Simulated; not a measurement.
Species: neutral strontium. Configuration: [Kr] 5s2. Calculated with a radial shooting solver on a logarithmic mesh with Libxc functionals: Dirac Kohn-Sham, PBE, spin-unpolarised, spherical densities, finite nucleus; Fermi nuclear charge, rms radius 4.224 fm.

Spin-orbit splittings of the eigenvalues, e(l+1/2) - e(l-1/2), with zeta = 2 splitting/(2l+1) and mean radii in bohr:

shell  occ.  splitting (eV)  zeta (eV)  <r> j=l-1/2  <r> j=l+1/2
2p        6           68.41      45.61       0.1475       0.1517
3p        6           10.49      6.991       0.4913       0.5018
3d       10           1.830     0.7320       0.4962       0.4998
4p        6           1.160     0.7734        1.545        1.579
4d        0         0.04620    0.01848        3.505        3.557
5p        0         0.06212    0.04141        5.845        5.959

The run behind this took 0.12 s (wall time) on one thread of Arm Neoverse V2. The host was shared with other jobs, which can slow a run.
